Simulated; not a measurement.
C11H39O20Sn12²⁺ (relaxed from a model of [(RSn)12O14(OH)6]2+, R = Me, whose bonding it doesn't keep). Charge 2, multiplicity 2. Geometry r2SCAN-D4/def2-SVP; atoms count from 1.

Cartesian coordinates in Å:
```
Sn -1.657 -2.534 1.530
Sn 1.419 -1.908 2.848
Sn 1.147 -3.180 -0.299
Sn 1.134 0.873 1.431
Sn 1.571 -0.794 -2.606
Sn -3.102 0.281 0.443
Sn -1.643 -1.207 -2.092
Sn -1.347 1.035 3.104
Sn 3.536 -0.088 -0.082
Sn 2.055 2.796 -1.129
Sn -1.066 2.050 -2.356
Sn -0.853 3.465 0.767
O 0.264 -1.813 1.043
O -2.406 -1.605 -0.222
O -2.286 -0.580 2.193
O 0.427 -0.043 3.232
O 2.687 -0.563 1.756
O 0.153 -2.194 -1.892
O 2.561 -1.694 -0.969
O 0.096 2.446 2.357
O 2.806 1.822 0.589
O -0.237 0.176 -2.876
O 2.588 0.804 -1.789
O -2.399 0.673 -1.465
O -2.241 1.914 1.362
O 0.102 2.036 -0.561
O -0.424 -2.923 3.257
O -0.747 -4.033 0.276
O 2.114 -3.506 1.600
O 0.788 3.019 -2.827
O 1.030 4.285 0.070
O -1.838 3.619 -1.115
C -3.362 -3.652 2.159
C 2.512 -2.253 4.640
C 1.960 -4.873 -1.311
C 2.388 -1.394 -4.473
C -5.224 0.351 0.490
C -2.840 -2.063 -3.623
C -2.216 1.628 4.945
C 5.652 -0.171 -0.187
C 3.711 3.963 -1.792
C -2.116 2.552 -4.144
C -1.661 5.197 1.711
H -0.746 -3.176 4.134
H -0.969 -4.975 0.268
H 2.908 -4.039 1.749
H 1.029 3.431 -3.669
H 1.486 5.017 0.512
H -2.517 4.266 -1.353
H -3.040 -4.616 2.578
H -3.904 -3.075 2.921
H -4.010 -3.820 1.289
H 3.571 -2.031 4.447
H 2.127 -1.572 5.412
H 2.390 -3.300 4.954
H 1.404 -5.021 -2.246
H 3.019 -4.679 -1.533
H 1.868 -5.765 -0.676
H 1.610 -1.312 -5.243
H 3.233 -0.736 -4.719
H 2.733 -2.434 -4.392
H -5.550 0.748 1.461
H -5.575 1.003 -0.321
H -5.612 -0.667 0.348
H -3.846 -1.627 -3.572
H -2.381 -1.843 -4.596
H -2.890 -3.149 -3.468
H -1.411 1.745 5.683
H -2.736 2.583 4.794
H -2.926 0.855 5.267
H 5.951 -0.343 -1.229
H 6.047 0.787 0.176
H 6.003 -0.991 0.454
H 3.355 4.935 -2.160
H 4.395 4.113 -0.945
H 4.228 3.422 -2.596
H -3.177 2.294 -4.017
H -2.016 3.627 -4.348
H -1.693 1.975 -4.978
H -1.137 5.352 2.664
H -1.520 6.072 1.061
H -2.732 5.034 1.895
```

In the def2 sets Sn takes a core potential; there is no spin–orbit coupling. Single mean-field runs in def2-SVP are fitted with def2-universal-jkfit.

Problem. Estimate the Mulliken populations of the heavy atoms from the PBE0/def2-SVP orbitals of the program.

Solution. 
```
atom  charge (e)  spin (α − β)
 Sn1        1.23          0.00
 Sn2        1.26         -0.02
 Sn3        1.23          0.00
 Sn4        0.97          0.53
 Sn5        1.16          0.00
 Sn6        1.16          0.01
 Sn7        1.20          0.00
 Sn8        1.17          0.01
 Sn9        1.17          0.01
Sn10        1.24         -0.01
Sn11        1.25          0.01
Sn12        1.24         -0.01
 O13       -0.79          0.02
 O14       -0.77          0.00
 O15       -0.76          0.00
 O16       -0.73          0.09
 O17       -0.73          0.09
 O18       -0.77          0.00
 O19       -0.76          0.00
 O20       -0.69          0.09
 O21       -0.69          0.09
 O22       -0.77          0.00
 O23       -0.76          0.00
 O24       -0.77          0.00
 O25       -0.76          0.00
 O26       -0.80          0.06
 O27       -0.54          0.00
 O28       -0.55          0.00
 O29       -0.54          0.00
 O30       -0.55          0.00
 O31       -0.54          0.00
 O32       -0.55          0.00
 C33       -0.34          0.00
 C34       -0.33          0.00
 C35       -0.34          0.00
 C36       -0.33          0.00
 C37       -0.33          0.00
 C38       -0.33          0.00
 C39       -0.32          0.00
 C40       -0.32          0.00
 C41       -0.34          0.00
 C42       -0.35          0.00
 C43       -0.35          0.00
```
Mulliken values depend strongly on the basis.

Problem. Where does the spin sit?

Solution. Summed by element: Sn 0.51, O 0.46, C 0.02, H 0.00, of 1 unpaired in all. Largest on single atoms: Sn4 0.53, O21 0.09, O20 0.09.

Problem. And the Mayer bond orders between heavy atoms (over 0.3, the first 40 of 65)?

Solution. Sn1–O13 0.52 (2.11 Å); Sn1–O14 0.52 (2.12 Å); Sn1–O15 0.52 (2.16 Å); Sn1–O27 0.51 (2.16 Å); Sn1–O28 0.51 (2.16 Å); Sn1–C33 0.96 (2.13 Å); Sn2–O13 0.45 (2.15 Å); Sn2–O16 0.53 (2.15 Å); Sn2–O17 0.53 (2.15 Å); Sn2–O27 0.52 (2.14 Å); Sn2–O29 0.52 (2.14 Å); Sn2–C34 0.96 (2.13 Å); Sn3–O13 0.52 (2.11 Å); Sn3–O18 0.52 (2.12 Å); Sn3–O19 0.52 (2.16 Å); Sn3–O28 0.52 (2.16 Å); Sn3–O29 0.51 (2.16 Å); Sn3–C35 0.96 (2.13 Å); Sn4–O16 0.52 (2.14 Å); Sn4–O17 0.52 (2.14 Å); Sn4–O20 0.60 (2.10 Å); Sn4–O21 0.60 (2.10 Å); Sn5–O18 0.58 (2.12 Å); Sn5–O19 0.60 (2.11 Å); Sn5–O22 0.63 (2.07 Å); Sn5–O23 0.67 (2.06 Å); Sn5–C36 0.99 (2.12 Å); Sn6–O14 0.58 (2.12 Å); Sn6–O15 0.60 (2.11 Å); Sn6–O24 0.63 (2.07 Å); Sn6–O25 0.67 (2.06 Å); Sn6–C37 0.99 (2.12 Å); Sn7–O14 0.65 (2.06 Å); Sn7–O18 0.65 (2.06 Å); Sn7–O22 0.57 (2.12 Å); Sn7–O24 0.57 (2.12 Å); Sn7–C38 1.00 (2.12 Å); Sn8–O15 0.61 (2.08 Å); Sn8–O16 0.66 (2.08 Å); Sn8–O20 0.57 (2.15 Å).
